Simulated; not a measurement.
Saddle point of C3H10Si, closed shell (C₃H₁₀Si (C[SiH](C)C) → C₂H₆Si (C=[SiH]C) + CH₄; bonds formed: C2–H4; bonds broken: Si1–C2, C3–H4), PBE0-D4/def2-TZVP structure:

Si1  (-0.519, 0.543, 0.030)
C2  (1.633, 0.081, 0.157)
C3  (-0.694, 0.459, -1.705)
H4  (0.802, 0.163, -0.906)
H5  (-0.403, 1.847, 0.738)
C6  (-1.113, -0.834, 1.126)
H7  (2.425, 0.638, -0.351)
H8  (1.571, 0.488, 1.173)
H9  (1.881, -0.980, 0.208)
H10  (-1.167, -0.401, -2.170)
H11  (-0.649, 1.352, -2.319)
H12  (-0.604, -0.862, 2.090)
H13  (-0.980, -1.796, 0.625)
H14  (-2.184, -0.697, 1.305)
(Å)

Energies are electronic, without zero-point energy. Barriers and step energies count from the start structure reached by relaxing down the imaginary mode; all methods use the PBE0-D4 structures, on which another method's saddle can fall below an end. Program: an electronic-structure code. Basis: def2-TZVPP, with def2-QZVPP for the basis limit. Cores are frozen in the correlated methods. B3LYP uses VWN-RPA correlation. Extrapolation: Hartree–Fock as exp(−7.88 √X), correlation as X^−2.97.

```csv
method,barrier (eV),step energy (eV)
SPW92,?,2.323
PBE-D4,3.725,2.105
BLYP-D4,?,1.932
r2SCAN-D4,3.910,2.226
B97M-V,4.001,2.168
PBE0-D4,3.979,2.288
B3LYP-D4,4.043,2.101
r2SCAN0-D4,4.080,2.345
BHLYP-D4,4.336,2.288
CAM-B3LYP-D4,4.169,2.234
wB97X-V,4.201,2.347
wB97M-V,4.105,2.254
B2PLYP,?,2.127
PBE-QIDH,4.155,2.377
RPA on PBE,4.136,2.094
HF,4.800,2.278
MP2,4.106,2.253
CCSD,4.293,2.224
CCSD(T),4.167,2.174
```

**Question.** Fill in the withheld barriers. (An estimate is asked for; the value comes from the calculation.)

**Answer.** The calculation gives: SPW92 3.567; BLYP-D4 3.842; B2PLYP 4.112 eV. Each is the energy of the saddle less that of the start structure, by the same method.

For comparison, the barrier by CCSD(T) at an estimated basis limit (MP2 extrapolated from triple and quadruple zeta, plus CCSD(T) − MP2 in triple zeta) is 4.119 eV.

The T1 diagnostic stays at or below 0.012. The restricted Hartree–Fock reference is unstable towards an unrestricted one at one or more of these structures.

For scale, one of the runs: CCSD(T)/def2-TZVPP, 275 basis functions, launched by `dft run in.yaml --threads 4 --pin off --events-out ev --progress --plain --max-ram 9574MiB`. Hardware: 4 CPU threads of an Arm Neoverse V1, shared host. Wall time 2.7 min; peak host memory 7.4 GiB.
